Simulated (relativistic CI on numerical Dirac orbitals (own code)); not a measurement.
**Radial parameters of Og I**

Method of calculation: Dirac-Coulomb-Breit CI, orbitals from a KLI potential per configuration, a model potential for QED, valence Slater integrals scaled by 0.85, P86 correlation energy added to each configuration (own radial code, finite nucleus).

Slater integrals F^k, G^k are unscaled and averaged over j, outside the closed core [Rn] 5f14 6d10 7s2; ζ comes from projecting the Hamiltonian with its Breit term on Σ l·s of the shell.

- 7p5 7d: ζ(7p) = 59486, F^2(7p,7d) = 7371.5, G^1(7p,7d) = 4890.3, G^3(7p,7d) = 3010.9, ζ(7d) = -224.15 cm⁻¹; <r>(7p) = 2.562, <r^2>(7p) = 7.582, <r>(7d) = 8.616, <r^2>(7d) = 88.85 (bohr units).
- 7p5 8s: ζ(7p) = 58688, G^1(7p,8s) = 8041.8 cm⁻¹; <r>(7p) = 2.594, <r^2>(7p) = 7.809, <r>(8s) = 5.394, <r^2>(8s) = 33.05 (bohr units).
- 7p5 9s: ζ(7p) = 59511, G^1(7p,9s) = 1261.6 cm⁻¹; <r>(7p) = 2.547, <r^2>(7p) = 7.463, <r>(9s) = 13.11, <r^2>(9s) = 192.7 (bohr units).

In this model ζ of a weakly bound d, f or g electron outside closed shells comes out too small, for d by up to a factor of two or three and at times with the wrong sign; that of an outer p electron is too small as well.

Correlation outside the listed configurations is missing or only estimated: errors of thousands of cm⁻¹ between configurations and terms are usual at this charge. Rates and lifetimes follow the computed energies and can be off by large factors. The fine structure of a lone outer electron comes out too small, for d and f at times inverted, and misplaced configurations move strength between like terms.

Averages of the first 10 configurations, taken without configuration mixing, which lowers the lowest level and can move excited configurations by several eV; other configurations of the list can lie among them:

```tsv
Configuration	Parity	States	Average energy above the lowest level (eV)
7p6	even	1	0.0
7p5 7d	odd	60	10.5
7p5 8s	odd	12	8.0
7p5 9s	odd	12	10.7
7p5 9p	even	36	11.3
7p5 8d	odd	60	11.4
7p5 8p	even	36	10.1
7p5 6f	even	84	11.5
7p5 9d	odd	60	11.8
7p5 7f	even	84	11.9
```

The calculation behind this took 3.8 s on one thread of AMD EPYC 7R43 (Zen 3). The host was shared, so the time is rough.
